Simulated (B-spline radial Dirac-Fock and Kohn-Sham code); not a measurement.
# The Ac atom: differential elastic cross section for electrons at 100 eV

Model: relativistic (Dirac) partial waves in the static field of the Dirac-Fock atom with Furness-McCarthy exchange, without polarisation or absorption potentials. Program: a radial B-spline solver. Below a few hundred eV the neglected polarisation potential matters, most of all at small angles.

Input file task.json (cfg lists n, l and occupation; rrms is the nuclear radius in fm):

```json
{"items": [{
  "Z": 89,
  "q": 0,
  "cfg": [[1, 0, 2], [2, 0, 2], [2, 1, 6], [3, 0, 2], [3, 1, 6], [3, 2, 10], [4, 0, 2], [4, 1, 6], [4, 2, 10], [4, 3, 14], [5, 0, 2], [5, 1, 6], [5, 2, 10], [6, 0, 2], [6, 1, 6], [6, 2, 1], [7, 0, 2]],
  "A": 227,
  "rrms": 5.6697,
  "do": "elastic",
  "energies": [[100, 0]],
  "theta": [0, 1, 2, 3, 5, 7, 10, 15, 20, 25, 30, 40, 50, 60, 70, 80, 90, 100, 110, 120, 130, 140, 150, 160, 170, 180]
}]}
```

Run with: `python xray2_run.py task.json out`

| θ (°) | dσ/dΩ (a₀²/sr) | Sherman function |
| --- | --- | --- |
| 0 | 209 | 0.000 |
| 1 | 207 | 0.000 |
| 2 | 201 | 0.000 |
| 3 | 190 | 0.000 |
| 5 | 161 | 0.000 |
| 7 | 125 | 0.000 |
| 10 | 75.1 | -0.002 |
| 15 | 23.5 | -0.016 |
| 20 | 6.23 | -0.072 |
| 25 | 3.06 | -0.112 |
| 30 | 3.39 | -0.030 |
| 40 | 4.00 | 0.102 |
| 50 | 2.59 | 0.206 |
| 60 | 0.953 | 0.271 |
| 70 | 0.763 | -0.171 |
| 80 | 1.68 | -0.215 |
| 90 | 2.14 | -0.164 |
| 100 | 1.52 | -0.116 |
| 110 | 0.810 | 0.026 |
| 120 | 0.778 | 0.173 |
| 130 | 0.852 | 0.151 |
| 140 | 0.407 | 0.101 |
| 150 | 0.310 | -0.189 |
| 160 | 1.87 | -0.057 |
| 170 | 4.52 | -0.018 |
| 180 | 5.86 | 0.000 |

Problem. What integrated cross sections go with this distribution?

Solution. The total elastic cross section is 39.3 a₀², the first transport cross section 16.3 a₀² and the second, weighted with (3/2) sin²θ, 19.0 a₀². The mean deflection is ⟨1 − cos θ⟩ = 0.414, and 18 % of the collisions scatter beyond 90°.

On this grid of angles the cross section has minima near 25°, 70°, 120°, 150°, from interference among the few low partial waves with large phase shifts.

Phase shifts modulo π (rad) for κ = −1 to −5: -0.447, 0.151, 0.446, 0.036, -1.272.

Values without a named source are computed, but for edge energies of neutral atoms, which are taken from tables.
